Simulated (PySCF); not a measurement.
CH9NO3SSi3.
Geometry (PBE0-D3(BJ)/def2-SVP, Å), atoms numbered from 1 in this order:
```xyz
18
CH9NO3SSi3 angstrom
C      3.6079   -0.1450   -0.1364
S      2.2492   -0.7786    0.9049
Si     0.7017   -0.7574   -0.5467
O      0.4171    0.7859   -1.0995
Si    -0.7024    1.9248   -0.6240
O     -1.8439    1.1431    0.2978
Si    -2.0919   -0.4877    0.5074
N     -3.1978   -1.0084   -0.6933
O     -0.6588   -1.2894    0.2317
H      3.3798    0.8589   -0.5194
H      4.4965   -0.0890    0.5058
H      3.8232   -0.8244   -0.9736
H      1.0334   -1.5934   -1.7255
H     -1.3240    2.5113   -1.8396
H     -0.0474    2.9717    0.2022
H     -2.4687   -0.7046    1.9232
H     -3.3114   -1.9997   -0.8735
H     -4.0724   -0.5112   -0.8199
```

Jobs on this species (18 atoms, 104 electrons) with PySCF (density fitting). Hardware of each: an Arm Neoverse N1 with one thread, no GPU, shared host. Other jobs ran on the host; a repeat could differ by tens of per cent or more.

| level and settings | work | basis functions | SCF cycles | wall time |
| --- | --- | --- | --- | --- |
| wB97X-D/def2-SVPD | 10 singlets by full TDDFT, 4 Tamm–Dancoff triplets, polarisability, ΔSCF ions | 280 | ? | ? |
| PBE0/pcSseg-1 | shieldings, ring-centre shieldings, charges and field gradients | 226 | 14 | 79 s |
| PBE0-D3(BJ)/def2-SVP, grid level 1 | geometry optimisation from a GFN2-xTB start | 187 | 113 | 9.6 min |

Q: Fill in the missing figures.

A: 
- wB97X-D/def2-SVPD; 10 singlets by full TDDFT, 4 Tamm–Dancoff triplets, polarisability, ΔSCF ions: 11 min, 14 SCF cycles

Q: What do all jobs in the table cost together?

A: About 22 min; the longest takes about 50 % of that, and about 8.4 times as long as the shortest.
